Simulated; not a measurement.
`BN[SiH2]C` → `B[SiH2]CN`  (isomerisation)

Program: an electronic-structure code. Geometries: PBE0-D4/def2-TZVP. ΔE: electronic, gas phase. CCSD(T)/CBS adds triple-zeta CCSD(T) − MP2 to the extrapolated MP2 energy (def2 sets, frozen cores). This one scheme is used for every species. DFT in def2-TZVPP. B3LYP here is the variant with VWN-RPA as its local correlation; programs differ in this. HSE06 is defined as in plane-wave codes. One conformer a species, not always the lowest.

Is it downhill or uphill in electronic energy at CCSD(T)/CBS, and by how much? (Estimate.)

The program gave: Uphill: ΔE = +312.5 kJ/mol.

What do these levels give: r2SCAN0-D4, HSE06-D4, BHLYP-D4, CAM-B3LYP-D4, PBE-QIDH, B3LYP, BHLYP, LC-ωPBE, HF/def2-TZVPP, SCS-MP2/def2-TZVPP, HF/def2-QZVPP, MP2/CBS(def2)? (Estimate.)

The calculation gave: r2SCAN0-D4 315.0, HSE06-D4 302.7, BHLYP-D4 317.9, CAM-B3LYP-D4 317.4, PBE-QIDH 313.3, B3LYP 311.5, BHLYP 317.2, LC-ωPBE 306.3, HF/def2-TZVPP 313.9, SCS-MP2/def2-TZVPP 319.2, HF/def2-QZVPP 314.8, MP2/CBS(def2) 325.7 kJ/mol.

Largest T1 diagnostic among the species: 0.012.

From PBE to PBE0 (25 % exact exchange), in def2-TZVPP and without D4, ΔE moves by +4.8 kJ/mol. Leaving LDA and LC-ωPBE aside and taking each functional with its dispersion term where it has one, the values, not all of them listed here, spread over 23.4 kJ/mol, from revPBE-D4 to BHLYP-D4. LDA lies +11.3 kJ/mol from PBE without D4.

Wall times of runs on species here (12 atoms): revPBE-D4/def2-TZVPP single point (2 runs), 3.2 to 4.3 s each on 2 threads; CCSD(T)/def2-TZVPP single point (2 runs), 3.9 s to 11 min each on 2 threads, plus one NVIDIA H100 GPU for one of the runs. The processor was Arm Neoverse V1 (where recorded). Some hosts and some GPUs were shared with other jobs. The program was a development build.
